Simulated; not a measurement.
Geometry optimisation, DFT LDA, scalar-relativistic, plane waves, PAW.

The input (input.yaml):

```yaml
crystal:
  lattice:
    - [5.048742, 0.0, 0.0]
    - [2.524371, 4.372339, 0.0]
    - [0.0, 0.0, 16.486426]
  atoms:
    - { symbol: H, position: [0.16666668, 0.16666667, 0.06065596] }
    - { symbol: H, position: [0.66666673, 0.16666667, 0.06065596] }
    - { symbol: H, position: [0.16666669, 0.6666667, 0.06065596] }
    - { symbol: H, position: [0.66666673, 0.6666667, 0.06065596] }
    - { symbol: C, position: [0.16666668, 0.16666667, 0.12737752] }
    - { symbol: C, position: [0.66666673, 0.16666667, 0.12737752] }
    - { symbol: C, position: [0.16666669, 0.6666667, 0.12737752] }
    - { symbol: C, position: [0.66666673, 0.6666667, 0.12737752] }
    - { symbol: C, position: [-0.16666667, 0.33333335, 0.15863263] }
    - { symbol: C, position: [0.33333337, 0.33333335, 0.15863263] }
    - { symbol: C, position: [-0.16666666, 0.83333337, 0.15863263] }
    - { symbol: C, position: [0.33333338, 0.83333337, 0.15863263] }
    - { symbol: C, position: [-0.16666667, 0.33333335, 0.25239797] }
    - { symbol: C, position: [0.33333337, 0.33333335, 0.25239797] }
    - { symbol: C, position: [-0.16666666, 0.83333337, 0.25239797] }
    - { symbol: C, position: [0.33333338, 0.83333337, 0.25239797] }
    - { symbol: C, position: [0.0, 0.0, 0.28365308] }
    - { symbol: C, position: [0.50000004, 0.0, 0.28365308] }
    - { symbol: C, position: [1.0e-08, 0.50000002, 0.28365308] }
    - { symbol: C, position: [0.50000005, 0.50000002, 0.28365308] }
    - { symbol: Cl, position: [0.50000004, 0.0, 0.39344037] }
    - { symbol: Cl, position: [1.0e-08, 0.50000002, 0.39344037] }
    - { symbol: Cl, position: [0.50000005, 0.50000002, 0.39344037] }
    - { symbol: C, position: [0.33333337, 0.33333335, 0.46016193] }
    - { symbol: H, position: [0.66666673, 0.6666667, 0.37463702] }
    - { symbol: H, position: [0.54908022, 0.14315976, 0.49412927] }
    - { symbol: H, position: [0.31018658, 0.54808527, 0.49412927] }
basis:
  ecutwfc: 420.0
kpoints:
  mp_grid: { grid: [3, 3, 1] }
hamiltonian:
  xc: lda
  pseudopotentials: { kind: paw, paw: { folder: soft_1 } }
scf:
  occupations: { method: gaussian, width: 0.05 }
  lower_state_search: "off"
relax:
  f_tol: 0.03
  max_steps: 60
  adjacent_minimum: "off"
  constraints: [{ sites: [0, 1, 2, 3, 4, 5, 6, 7, 8, 9, 10, 11] }]
output:
  write_density: true
  write_potential: true
  elf: true
  volumetric_format: npy
```

Run as:

```bash
$ dft run input.yaml --threads 2 --pin off --max-ram 5120MiB --backend cpu --events-out ev --progress --plain --runs-dir out
```

**Question.** Where does it end, and by what steps?

**Answer.** The forces met the threshold. Limits of this set-up: thin slab, slab without dipole correction, open-shell adsorbate without spin, PAW files made for another functional. After 32 steps the energy has fallen by 10.305 eV; H26 moved furthest, 3.14 Å. Parted: C20–Cl23 (1.81 → 4.63 Å), Cl21–C24 (1.83 → 2.99 Å), Cl23–H25 (1.49 → 3.10 Å).

```
step  energy less start (eV)  largest force component (eV/Å)  accepted
   0                  0.0000                           6.363       yes
   2                 -3.4816                           3.569       yes
   4                 -5.7309                           1.592       yes
   6                 -7.2060                           1.110       yes
   8                 -8.2793                           0.984       yes
  10                 -8.9797                           0.687       yes
  12                 -9.2981                           0.803       yes
  14                 -9.4890                           0.455       yes
  16                 -9.7620                           0.545       yes
  18                 -9.9475                           0.941       yes
  20                -10.1016                           0.381       yes
  22                -10.1931                           0.320       yes
  24                -10.2528                           0.174       yes
  26                -10.2871                           0.201       yes
  28                -10.3004                           0.119       yes
  30                -10.3040                           0.063       yes
  32                -10.3046                           0.014       yes
```

```xyz
27
Lattice="5.0487 0.0000 0.0000 2.5244 4.3723 0.0000 0.0000 0.0000 16.4864" Properties=species:S:1:pos:R:3
H 1.262 0.729 1.000
H 3.787 0.729 1.000
H 2.524 2.915 1.000
H 5.049 2.915 1.000
C 1.262 0.729 2.100
C 3.787 0.729 2.100
C 2.524 2.915 2.100
C 5.049 2.915 2.100
C 0.000 1.457 2.615
C 2.524 1.457 2.615
C 1.262 3.644 2.615
C 3.787 3.644 2.615
C 0.037 1.474 4.267
C 2.550 1.481 4.174
C 1.298 3.649 4.184
C 3.792 3.643 4.177
C 0.031 0.022 4.524
C 2.539 0.008 4.610
C 1.314 2.209 4.658
C 3.824 2.195 4.513
Cl 2.308 -0.036 6.415
Cl 2.222 2.699 6.823
Cl 4.290 2.596 9.100
C 2.912 3.500 8.549
H 6.172 3.578 6.836
H 2.063 3.374 9.233
H 3.166 4.549 8.346
```

The run took 3.8 min on 2 threads of Arm Neoverse V1, on a shared host, peak memory 0.64 GiB.
